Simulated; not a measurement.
Reaction (formal exchange of groups at the Si–O bond): `O=CO[SiH2][SiH3]` + `F[CH2][AlH2]` → `F[CH]([AlH2])[SiH2][SiH3]` + `O=CO`

Program: an electronic-structure code. Geometries: PBE0-D4/def2-TZVP. ΔE: electronic, gas phase. CCSD(T)/CBS is the MP2 limit (def2-TZVPP, def2-QZVPP) plus CCSD(T) − MP2 in def2-TZVPP, frozen cores. This one scheme is used for every species. DFT in def2-TZVPP. One conformer a species, not always the lowest.

```json
{"level": "PBE", "ΔE (eV)": "0.70"}
{"level": "CCSD/CBS(def2)", "ΔE (eV)": "0.90"}
```

Task: What does CCSD(T)/CBS give? (Best estimate.)

Result: Computed: +0.86 eV. The listed levels differ from it by -0.16, 0.04 eV.

Largest T1 diagnostic among the species: 0.016.

From PBE to PBE0 (25 % exact exchange), in def2-TZVPP and without D4, ΔE moves by +0.06 eV. In def2-TZVPP, CCSD(T) changes the Hartree–Fock value by −0.22 eV (the triples alone add −0.03 eV) and MP2 changes it by −0.20 eV.

CCSD(T)/CBS has its own doubt, a few kJ/mol and more with outer-core shells, so smaller differences from it don't rank the levels.

Wall times of runs on species here (5 to 13 atoms): PBE0-D4/def2-TZVPP single point (4 runs), 1.6 to 4.1 s each on 2 to 4 threads; CCSD(T)/def2-QZVPP single point, 8 min on 2 threads. They ran on various AMD EPYC and Arm Neoverse processors. The hosts were shared with other jobs. The program was a development build.
